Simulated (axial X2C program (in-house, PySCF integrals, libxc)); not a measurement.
McH: from the spin-free to the two-component result

Computed with an axial X2C code built on PySCF integrals. Spin-free means the one-electron spin-free X2C Hamiltonian; two-component (2c) means X2C with spin–orbit coupling and atomic mean-field two-electron Coulomb and Gaunt terms, so the difference of the two also holds small scalar two-electron terms. Basis: Mc dyall-cv3z [14s16p11d8f1g], H dyall-v3z [6s2p1d] (cores contracted in-house); Gaussian nuclei, density fitting, unrestricted open shells. Masses: Mc 290 u (mass number), H 1.008 u.

Spin-free state: M_S = 1, Λ = 0 (beyond evenly filled blocks: π+α, π-α); fragments Mc + H.

| level | Re (Å) | ωe (cm⁻¹) | De (eV) | μ (D) |
| --- | --- | --- | --- | --- |
| PBE0 | 1.897 | 1677.5 | 2.201 | -1.49 |
| B3LYP | 1.910 | 1644.5 | 2.389 | -1.53 |

Dipoles are positive if H is the positive end.

Two-component determinant lowest at the distance of the search:

Ω = 0 (closed shell); fragments Mc + H.

| level | Re (Å) | ωe (cm⁻¹) | De (eV) | μ (D) |
| --- | --- | --- | --- | --- |
| PBE0 | 2.072 | 1208.0 | 1.789 | -3.38 |
| B3LYP | 2.091 | 1176.2 | 1.915 | -3.41 |

(1) From the two tables, how do the constants change at the PBE0 level (2c against spin-free)?

One determinant describes the state; a PBE0 search over occupations chose it and may have missed a lower one. The closed shell is kept restricted, so the energy runs too high when the bond is stretched far. Dissociation energies refer to the lowest single-determinant-based atoms at the same level and basis. PBE0 can misorder states that lie within some tenths of an eV, so this need not be the ground state of the molecule. The nearest other spin-free determinant of the search, M_S = 0, Λ = 2, lies 0.77 eV up at the distance of the search. Without a current term, density functionals place determinants with orbital angular momentum somewhat too high. The 2c closed shell (π1/2)² is the Ω = 0⁺ component of the spin-free π² triplet, mixed with the ¹Σ⁺ state; no single spin-free determinant represents it.

Answers

(1) At the PBE0 level Re goes up by 0.175 Å and ωe drops by 469.5 cm⁻¹; De changes by -0.412 eV.

Time and hardware: 4 timed runs behind this (inputs of 2 atoms) needed 6.5 to 8.6 s of wall time each, on one thread of Intel Xeon at 2.3 GHz. The hosts were shared, so the times are rough.
